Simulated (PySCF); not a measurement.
Several orderings of computed values.

All species are isolated and taken at one optimised geometry, non-relativistic unless stated; the electronic structure was computed with PySCF and density fitting.

The conformers computed, where there is a choice (atom-mapped SMILES and torsion angles):
- `[CH2:1]=[C:2]1[C@@H:3]([OH:4])[C@@H:5]1[O:6][SiH2:7][F:8]`: C3–C5–O6–Si7 89°, C5–O6–Si7–F8 63°, H–O4–C3–C2 -63°
- `[CH3:1][NH:2][c:3]1[cH:4][cH:5][cH:6][s:7]1`: C1–N2–C3–C4 -20°
- `[CH2:1]=[CH:2][SiH2:3][PH:4][SiH3:5]`: C1–C2–Si3–P4 -5°, C2–Si3–P4–Si5 -79°
- `[N:1]#[C:2][CH2:3][CH:4]1[CH2:5][S:6][CH2:7]1`: C2–C3–C4–C5 67°
- `[CH2:1]=[CH:2][N:3]([CH2:4][CH3:5])[N:6]=[CH2:7]`: C1–C2–N3–C4 175°, C2–N3–C4–C5 -90°, C2–N3–N6–C7 175°
- `[O:1]=[C:2]1[CH2:3][C@H:4]([O:5][CH2:6][F:7])[SiH2:8]1`: C3–C4–O5–C6 77°, C4–O5–C6–F7 -74°

The conformers of `CCN1CCC=N1` aren't listed.

Problem. Rank by electronic spatial extent ⟨r²⟩ about the centre of nuclear charge, highest first (wB97X-D/def2-SVPD at GFN2-xTB geometries).
A. `N#CCC1CSC1`
B. `C(=C)[SiH2]P[SiH3]`
C. `CNC1=CC=CS1`
D. `C=CN(CC)N=C`
E. `C=C1[C@@H](O)[C@@H]1O[SiH2]F`

Solution. E (1472 bohr²), A (1080 bohr²), B (1058 bohr²), C (915 bohr²), D (846 bohr²).

Problem. By how much do the two ends of that ranking differ?

Solution. By 626 bohr², between `C=C1[C@@H](O)[C@@H]1O[SiH2]F` and `C=CN(CC)N=C`.

Problem. Rank by lowest singlet excitation, highest first (TDDFT wB97X-D/def2-SVPD at GFN2-xTB geometries).
A. `CCN1CCC=N1`
B. `C=C1[C@@H](O)[C@@H]1O[SiH2]F`
C. `C1(=O)[SiH2][C@H](C1)OCF`
D. `CNC1=CC=CS1`
E. `C=CN(CC)N=C`
F. `c1(cnnnc1)F`
G. `C=C[SiH2]P[SiH3]`

Solution. G (6.16 eV), B (5.76 eV), A (5.31 eV), E (4.93 eV), D (4.78 eV), F (3.87 eV), C (3.19 eV).

Problem. By how much do the two ends of that ranking differ?

Solution. By 2.97 eV, between `C=C[SiH2]P[SiH3]` and `O=C1C[C@H](OCF)[SiH2]1`.

Problem. Rank by HOMO energy, highest first (wB97X-D/def2-SVPD at GFN2-xTB geometries).
A. `N#CCC1CSC1`
B. `CNC1=CC=CS1`
C. `C=CN(CC)N=C`
D. `O=C1C[C@H](OCF)[SiH2]1`
E. `Fc1cncnn1`
F. `C=C[SiH2]P[SiH3]`
G. `C=C1[C@@H](O)[C@@H]1O[SiH2]F`

Solution. B (-7.30 eV), C (-7.47 eV), A (-8.57 eV), D (-8.71 eV), F (-8.97 eV), E (-9.40 eV), G (-9.70 eV).

Problem. By how much do the two ends of that ranking differ?

Solution. By 2.40 eV, between `CNc1cccs1` and `C=C1[C@@H](O)[C@@H]1O[SiH2]F`.

Problem. Rank by static isotropic polarisability, lowest first (wB97X-D/def2-SVPD at GFN2-xTB geometries).
A. `C=C1[C@H]([C@@H]1O)O[SiH2]F`
B. `C=NN(CC)C=C`
C. `C=C[SiH2]P[SiH3]`
D. `c1c(scc1)NC`
E. `Fc1cncnn1`
F. `N1=CCCN1CC`

Solution. E (52.2 au), F (73.8 au), A (79.1 au), B (83.2 au), D (84.8 au), C (105.2 au).

Problem. By how much do the two ends of that ranking differ?

Solution. By 53.0 au, between `C=C[SiH2]P[SiH3]` and `Fc1cncnn1`.

Problem. Rank by HOMO–LUMO gap, highest first (wB97X-D/def2-SVPD at GFN2-xTB geometries).
A. `C=C1[C@@H](O)[C@@H]1O[SiH2]F`
B. `Fc1cncnn1`
C. `C=C[SiH2]P[SiH3]`
D. `CNc1cccs1`
E. `CCN1CCC=N1`
F. `C=CN(CC)N=C`
G. `C1C(CC#N)CS1`

Solution. A (10.76 eV), C (10.24 eV), G (9.94 eV), E (9.65 eV), D (9.05 eV), F (8.91 eV), B (8.62 eV).

Problem. Rank by lowest triplet excitation (Tamm–Dancoff), lowest first (TDA wB97X-D/def2-SVPD at GFN2-xTB geometries).
A. `CNc1cccs1`
B. `c1nnncc1F`
C. `C=C[SiH2]P[SiH3]`
D. `N#CCC1CSC1`
E. `O=C1C[C@H](OCF)[SiH2]1`

Solution. E (2.60 eV), B (2.92 eV), A (3.46 eV), D (4.26 eV), C (4.48 eV).

Problem. By how much do the two ends of that ranking differ?

Solution. By 1.88 eV, between `C=C[SiH2]P[SiH3]` and `O=C1C[C@H](OCF)[SiH2]1`.

Cost: 9 timed runs behind this (TDDFT wB97X-D/def2-SVPD; inputs of 9 to 17 atoms) needed 13 to 99 s of wall time each (median 43 s), on one thread of Arm Neoverse N1 or Arm Neoverse V2 (where recorded). Some hosts were shared, so the times are rough.
